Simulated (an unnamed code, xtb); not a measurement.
Energy difference R1 + R2 → 2 P1, each structure at its B3LYP-D3(BJ)/def2-SVP stationary point, reached from a drawn start (curvature not checked).
R1, F6W (SMILES [F][W]([F])([F])([F])([F])[F]) (charge 0, multiplicity 1):
```xyz
7

W      0.000     0.000     0.000
F      1.682    -0.673     0.375
F     -0.450    -0.127     1.790
F     -0.625    -1.718    -0.279
F      0.625     1.718     0.280
F      0.450     0.127    -1.790
F     -1.682     0.673    -0.375
```
R2, F2O2W (SMILES [O][W]([O])([F])[F]) (charge 0, multiplicity 1):
| atom | x (Å) | y (Å) | z (Å) |
|---|---|---|---|
| W | -0.0031 | 0.0080 | 0.0045 |
| O | -0.9698 | -1.2049 | -0.7004 |
| O | 1.6124 | -0.4663 | -0.2558 |
| F | -0.3304 | 0.0460 | 1.8418 |
| F | -0.3093 | 1.6172 | -0.8902 |
P1, F4OW (SMILES [O][W]([F])([F])([F])[F]) (charge 0, multiplicity 1, Z-matrix in Å and degrees):
```
W
O 1 1.6821
F 1 1.8629 2 105.13
F 1 1.8629 2 105.13 3 90.00
F 1 1.8629 2 105.13 4 -180.00
F 1 1.8629 2 105.13 4 90.00
```

P less R. No zero-point or thermal terms; singlets are restricted closed shells; no spin–orbit coupling. The spin states of the d-block species are the ones drawn and need not be the lowest.

Frozen-core correlation throughout.

Run with the unnamed code (Gaussian basis) for Hartree–Fock, density functionals and correlated methods; xtb for the GFN methods. Each number belongs to the level named beside it. Elements past Kr take the def2 small-core potentials, without spin–orbit coupling.

One of these levels gives -18.59 kcal/mol for the reaction energy. Which?
A. CCSD(T)/def2-TZVPP
B. BLYP/def2-TZVPP
C. GFN2-xTB
D. HF/def2-QZVPP

A, CCSD(T)/def2-TZVPP. The others give -5.46 (GFN2-xTB), -21.95 (HF/def2-QZVPP), -14.55 (BLYP/def2-TZVPP)

The unnamed code is a first-principles code.
